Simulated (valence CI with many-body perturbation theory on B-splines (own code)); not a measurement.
# Which ion has this spectrum?

A relativistic CI+MBPT calculation for an atom or ion with 40 electrons gives these levels (cm⁻¹):

| J | Parity | E | g |
| --- | --- | --- | --- |
| 0 | even | 0 |  |
| 1 | even | 312934 | 1.49 |
| 4 | even | 363440 | 1.06 |
| 2 | even | 374177 | 1.19 |
| 3 | even | 386391 | 1.11 |
| 0 | even | 661049 |  |
| 2 | even | 661114 | 1.31 |
| 4 | even | 675235 | 1.14 |
| 3 | even | 680211 | 1.19 |
| 5 | even | 698025 | 1.08 |
| 6 | even | 712468 | 1.07 |
| 1 | even | 715346 | 1.05 |
| 3 | even | 727216 | 1.06 |
| 4 | even | 732450 | 1.03 |

The energies are calculated, and their last digits are not significant.

(1) Which is it?
A. Rn46+
B. Ac49+
C. Ra48+
D. Fr47+

## Answers

(1) D. Fr47+, ground level (4d3/2^4) J=0.

Time and hardware: the run behind this took 2.2 min (wall time) on one thread of Arm Neoverse V1. The host was shared with other jobs, which can slow a run.
